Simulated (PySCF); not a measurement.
Computed structure and properties of Pm(NC)3

System: Pm(NC)3 (singlet in the valence; each metal's 4f electrons, 4 of them, lie in its core potential, out of spins and levels); start: template (D3h). Method: PySCF 2.14.0, RKS PBE0, Pm lcecp-1-SVP with ECP50, N def2-SVP, C def2-SVP; non-relativistic Hamiltonian with scalar-relativistic core potentials where named; density fitting; no spin-orbit coupling.

Input of the relaxation:

```python
mol = gto.M(atom='''
Pm     0.00000    -0.00000     0.00000
N      2.39011    -0.00002    -0.00000
C      3.57010    -0.00003    -0.00000
N     -1.19504     2.06990    -0.00000
C     -1.78502     3.09181    -0.00000
N     -1.19507    -2.06988     0.00000
C     -1.78508    -3.09178     0.00000''',
    basis={'Pm': 'lcecp-1-SVP', 'N': 'def2-SVP', 'C': 'def2-SVP'},
    ecp={'Pm': 'lcecp-1-SVP'},
    charge=0, spin=0)
mf = dft.RKS(mol, xc='PBE0')
mf.grids.atom_grid = (50, 194)  # f atoms: unpruned, at least (60, 302)
mf = mf.density_fit()  # fitting sets: Pm AutoAux, N def2-universal-JKFIT, C def2-universal-JKFIT
mf.conv_tol = 1e-08; mf.max_cycle = 55
mf.kernel(dm0)  # dm0: converged density of the start geometry
# quasi-Newton relaxation in Cartesian coordinates to a largest gradient under 0.00045 Eh/bohr, steps kept in the point group
```

Run from Python with OMP_NUM_THREADS=2; the lines above give its settings. Where DIIS fails, smearing, a level shift and second-order steps follow.
It took 25 s on 2 threads of Arm Neoverse V1 (shared host), from the converged density of the start.

Course of the relaxation:

```tsv
step	energy above end (eV)	largest force component within the symmetry (eV/Å)
0	0.3139	2.205
1	0.1064	1.157
2	0.0030	0.149
3	0.0000	0.017
4	0.0000	0.001
```

Relaxed geometry (D3h):

```xyz
7

Pm    0.0000    0.0000    0.0000
N     2.2648    0.0000    0.0000
C     3.4519    0.0000    0.0000
N    -1.1324    1.9614    0.0000
C    -1.7259    2.9895    0.0000
N    -1.1324   -1.9614    0.0000
C    -1.7260   -2.9894    0.0000
```

| contact | Å |
| --- | --- |
| Pm1–N2 (NC) | 2.265 |
| Pm1–N4 (NC) | 2.265 |
| Pm1–N6 (NC) | 2.265 |

On the finer grid (75, 302):

```
HOMO                                                          : -8.67 eV
LUMO                                                          : -3.47 eV
Dipole about the centre of mass                               : 0.00 D
Set of Mulliken populations of Pm1 outside the core potential : s 2.18, p 6.23, d 1.09, f 0.07
D3(BJ) dispersion energy (not in the energies)                : -0.171 eV
```

```csv
atom,Mulliken (e),Löwdin (e),spin (e)
Pm1,1.43,0.95,0.00
N2,-0.37,-0.26,0.00
C3,-0.11,-0.06,0.00
N4,-0.37,-0.26,0.00
C5,-0.11,-0.06,0.00
N6,-0.37,-0.26,0.00
C7,-0.11,-0.06,0.00
```

The 4f levels lie in the core potential and are missing. Their spin isn't counted.

On the grid (50, 194), as all that follows. Harmonic modes: a minimum within the noise of the softest modes; lowest -23 cm⁻¹ (negative: unstable), highest 2150 cm⁻¹, zero-point energy 0.528 eV.

Taking off one NC (charge -1, singlet; the rest: singlet) in vacuum, both parts rigid, costs 8.73 eV; the small basis without counterpoise inflates it. Most of it is the attraction of opposite charges; other ways to part are cheaper, and one spin state was tried for the rest.

Rigid scan of NC along the line from its metal:

(distance to N2 (Å), energy (eV)): (1.96, 0.895), (2.06, 0.346), (2.16, 0.076), (2.26, 0.000), (2.36, 0.059), (2.46, 0.207), (2.66, 0.657), (2.96, 1.459), (3.36, 2.459), (3.86, 3.436)

One start shape was tried, so this needn't be the lowest isomer.

An lcecp potential fixes the number of 4f electrons, so in runs with it no electron can move into or out of that shell.
